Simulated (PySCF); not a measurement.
C2H3S (SMILES [CH]1CS1), doublet, geometry from GFN2-xTB; PySCF with M06L/6-31G**.

Here is a job for PySCF.
```python
from pyscf import gto, scf, dft

mol = gto.M(
    atom='''
C     0.05294100   -0.72357840   -0.77568242
S    -0.04899591   -0.07457410    0.80861060
C    -0.03531601    0.72953333   -0.83481913
H     0.83595114   -1.37166937   -1.11628781
H     0.82720979    1.35163118   -1.06004096
H    -0.98497645    1.17749431   -1.09843144
''',
    basis='6-31g**',
    spin=1,
    verbose=4,
)

mf = dft.UKS(mol)
mf.xc = 'm06l'
mf.small_rho_cutoff = 0
mf.kernel()
mf.analyze()
```

The log (banner, timings and long lists left out):

```
PySCF version 2.14.0

[INPUT] verbose = 4
[INPUT] num. atoms = 6
[INPUT] num. electrons = 31
[INPUT] charge = 0
[INPUT] spin (= nelec alpha-beta = 2S) = 1
[INPUT] symmetry False subgroup None
[INPUT] Mole.unit = angstrom
[INPUT] Symbol           X                Y                Z      unit          X                Y                Z       unit  Magmom
[...]
nuclear repulsion = 94.403504324661
number of shells = 29
number of NR pGTOs = 126
number of NR cGTOs = 61
basis = 6-31g**
ecp = {}

******** <class 'pyscf.dft.uks.UKS'> ********
method = UKS
initial guess = minao
damping factor = 0
level_shift factor = 0
DIIS = <class 'pyscf.scf.diis.CDIIS'>
diis_start_cycle = 1
diis_space = 8
diis_damp = 0
SCF conv_tol = 1e-09
SCF conv_tol_grad = None
SCF max_cycles = 50
direct_scf = True
direct_scf_tol = 1e-13
number electrons alpha = 16  beta = 15
XC library pyscf.dft.libxc version 7.1.2
    S. Lehtola, C. Steigemann, M. J. T. Oliveira, and M. A. L. Marques,  SoftwareX 7, 1–5 (2018)
XC functionals = m06l
    Y. Zhao and D. G. Truhlar,  J. Chem. Phys. 125, 194101 (2006)
    Y. Zhao and D. G. Truhlar,  J. Chem. Phys. 125, 194101 (2006)
    Y. Zhao and D. G. Truhlar,  Theor. Chem. Acc. 120, 215 (2008)
radial grids:
    Treutler-Ahlrichs [JCP 102, 346 (1995); DOI:10.1063/1.469408] (M4) radial grids

becke partition: Becke, JCP 88, 2547 (1988); DOI:10.1063/1.454033
pruning grids: <function nwchem_prune>
grids dens level: 3
symmetrized grids: False
atomic radii adjust function: <function treutler_atomic_radii_adjust>
small_rho_cutoff = 0
Set gradient conv threshold to 3.16228e-05
tot grids = 76544
init E= -476.391816517015

cycle= 1 E= -476.062410022191  delta_E= 0.329  |g|= 0.196  |ddm|= 1.82
cycle= 2 E= -476.017164325774  delta_E= 0.0452  |g|= 0.344  |ddm|= 0.523
cycle= 3 E= -476.084795892258  delta_E= -0.0676  |g|= 0.0565  |ddm|= 0.425
cycle= 4 E= -476.086914352948  delta_E= -0.00212  |g|= 0.0278  |ddm|= 0.131
cycle= 5 E= -476.087443986777  delta_E= -0.00053  |g|= 0.00604  |ddm|= 0.038
cycle= 6 E= -476.087473318423  delta_E= -2.93e-05  |g|= 0.0016  |ddm|= 0.0112
cycle= 7 E= -476.087476041607  delta_E= -2.72e-06  |g|= 0.000674  |ddm|= 0.00416
cycle= 8 E= -476.087476290949  delta_E= -2.49e-07  |g|= 0.000438  |ddm|= 0.00131
cycle= 9 E= -476.087476397823  delta_E= -1.07e-07  |g|= 7.21e-05  |ddm|= 0.000528
cycle= 10 E= -476.08747640097  delta_E= -3.15e-09  |g|= 1.84e-05  |ddm|= 0.000118
cycle= 11 E= -476.087476401231  delta_E= -2.61e-10  |g|= 7.03e-06  |ddm|= 4.05e-05
Extra cycle  E= -476.087476401201  delta_E= 3.05e-11  |g|= 1.11e-05  |ddm|= 2.5e-05
converged SCF energy = -476.087476401201  <S^2> = 0.75435082  2S+1 = 2.0043461
**** SCF Summaries ****
Total Energy =                        -476.087476401200661
Nuclear Repulsion Energy =              94.403504324661043
One-electron Energy =                 -841.248197466976308
Two-electron Energy =                  270.757216741114576
Two-electron Coulomb Energy =          308.424687728242930
DFT Exchange-Correlation Energy =      -37.667470987128354
**** MO energy ****
                             alpha | beta                alpha | beta
[...]
To work with the spin densities directly, `use mulliken_meta_spin()` only printing them here.

 ** Mulliken spin pop alpha/beta on meta-lowdin orthogonal AOs **
 ** Mulliken Spin Density (per AO)  **
spin_pop of  0 C 1s       -0.00001
spin_pop of  0 C 2s        0.11024
spin_pop of  0 C 3s        0.00145
spin_pop of  0 C 2px       0.52600
spin_pop of  0 C 2py       0.11903
spin_pop of  0 C 2pz       0.05209
spin_pop of  0 C 3px       0.00275
spin_pop of  0 C 3py       0.00104
spin_pop of  0 C 3pz       0.00046
spin_pop of  0 C 3dxy     -0.00047
spin_pop of  0 C 3dyz      0.00007
spin_pop of  0 C 3dz^2    -0.00010
spin_pop of  0 C 3dxz     -0.00040
spin_pop of  0 C 3dx2-y2   -0.00054
spin_pop of  1 S 1s        0.00000
spin_pop of  1 S 2s       -0.00000
spin_pop of  1 S 3s        0.00118
spin_pop of  1 S 4s        0.00041
spin_pop of  1 S 2px       0.00001
spin_pop of  1 S 2py       0.00000
spin_pop of  1 S 2pz      -0.00000
spin_pop of  1 S 3px       0.18257
spin_pop of  1 S 3py       0.03347
spin_pop of  1 S 3pz      -0.00860
spin_pop of  1 S 4px       0.00170
spin_pop of  1 S 4py       0.00053
spin_pop of  1 S 4pz       0.00047
spin_pop of  1 S 3dxy      0.00065
spin_pop of  1 S 3dyz     -0.00011
spin_pop of  1 S 3dz^2    -0.00006
spin_pop of  1 S 3dxz      0.00068
spin_pop of  1 S 3dx2-y2    0.00018
spin_pop of  2 C 1s        0.00000
spin_pop of  2 C 2s       -0.00447
spin_pop of  2 C 3s        0.00006
spin_pop of  2 C 2px      -0.00286
spin_pop of  2 C 2py      -0.01284
spin_pop of  2 C 2pz      -0.01464
spin_pop of  2 C 3px      -0.00006
spin_pop of  2 C 3py       0.00005
spin_pop of  2 C 3pz       0.00012
spin_pop of  2 C 3dxy      0.00031
spin_pop of  2 C 3dyz      0.00016
spin_pop of  2 C 3dz^2    -0.00003
spin_pop of  2 C 3dxz      0.00005
spin_pop of  2 C 3dx2-y2   -0.00011
spin_pop of  3 H 1s       -0.01056
spin_pop of  3 H 2s        0.00067
spin_pop of  3 H 2px       0.00004
spin_pop of  3 H 2py       0.00016
spin_pop of  3 H 2pz      -0.00002
spin_pop of  4 H 1s        0.00952
spin_pop of  4 H 2s        0.00006
spin_pop of  4 H 2px       0.00000
spin_pop of  4 H 2py       0.00000
spin_pop of  4 H 2pz       0.00007
spin_pop of  5 H 1s        0.00948
spin_pop of  5 H 2s        0.00014
spin_pop of  5 H 2px       0.00001
spin_pop of  5 H 2py      -0.00000
spin_pop of  5 H 2pz       0.00001
 ** Mulliken Spin Density (per atom)  **
spin density of  0 C =      0.81162
spin density of  1 S =      0.21308
spin density of  2 C =     -0.03427
spin density of  3 H =     -0.00971
spin density of  4 H =      0.00965
spin density of  5 H =      0.00964
 ** Mulliken pop alpha/beta on meta-lowdin orthogonal AOs **
 ** Mulliken pop       alpha | beta **
In total            16.00000 | 15.00000
 ** Mulliken atomic charges   ( Nelec_alpha | Nelec_beta ) **
charge of  0C =     -0.25281  (     3.53221      2.72059 )
charge of  1S =      0.08478  (     8.06415      7.85107 )
charge of  2C =     -0.21755  (     3.09164      3.12591 )
charge of  3H =      0.13502  (     0.42763      0.43734 )
charge of  4H =      0.12048  (     0.44459      0.43494 )
charge of  5H =      0.13008  (     0.43978      0.43014 )
Dipole moment(X, Y, Z, Debye):  0.62864,  0.61728, -1.10384
```
